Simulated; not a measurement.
Start from `C[CH2][Al]([OH])[OH]` and change one element to get `C[CH2][In]([OH])[OH]`.

PBE0-D4/def2-TZVP geometries, multiplicity 1. Each molecule was computed in one conformer, which needn't be the lowest.

Elements past krypton have def2 core potentials.

```json
{"property": "LUMO energy (ωB97M-V/def2-TZVPP) / eV", "`C[CH2][Al]([OH])[OH]`": "1.41"}
{"property": "HOMO–LUMO gap (B3LYP/def2-TZVPP) / eV", "`C[CH2][Al]([OH])[OH]`": "7.19"}
{"property": "HOMO energy (PBE0/def2-TZVPP) / eV", "`C[CH2][Al]([OH])[OH]`": "-7.78"}
{"property": "HOMO energy (PBE/def2-TZVPP) / eV", "`C[CH2][Al]([OH])[OH]`": "-6.46"}
{"property": "size of the dipole moment (ωB97M-V/def2-TZVPP) / D", "`C[CH2][Al]([OH])[OH]`": "1.42"}
{"property": "HOMO energy (ωB97M-V/def2-TZVPP) / eV", "`C[CH2][Al]([OH])[OH]`": "-10.04"}
```

Question: Give the same properties after the change, and the shifts. (An estimate is asked.)

Answer: the program gave:
```tsv
property	`C[CH2][In]([OH])[OH]`	shift
LUMO energy (ωB97M-V/def2-TZVPP) / eV	0.64	-0.77
HOMO–LUMO gap (B3LYP/def2-TZVPP) / eV	6.45	-0.74
HOMO energy (PBE0/def2-TZVPP) / eV	-8.03	-0.25
HOMO energy (PBE/def2-TZVPP) / eV	-6.37	0.09
size of the dipole moment (ωB97M-V/def2-TZVPP) / D	0.83	-0.59
HOMO energy (ωB97M-V/def2-TZVPP) / eV	-10.22	-0.18
```

With PBE0 the HOMO falls by 0.25 eV and the LUMO falls by 0.92 eV, so the gap narrows by about 0.67 eV. PBE moves the HOMO by 0.09 eV and ωB97M-V by -0.18 eV. Dipoles are sizes alone; their direction can turn.

B3LYP here is the variant with VWN-RPA as its local correlation; programs differ in this.

Positive LUMOs are unbound, so they and the gaps depend on the basis.

Wall times of runs on species here (12 atoms): PBE0-D4/def2-TZVPP single point (2 runs), 3.1 to 3.8 s each; B97M-V/def2-TZVPP single point (2 runs), 9 to 12 s each; wB97M-V/def2-TZVPP single point (2 runs), 12 to 15 s each; PBE0-D4/def2-TZVP relaxation (2 runs), 33 to 63 s each; PBE0-D4/def2-TZVP vibrational analysis (2 runs), 2.7 to 3.6 min each. They ran on 4 threads of Arm Neoverse V1. The hosts were shared, so the times are rough. The program was a development build.
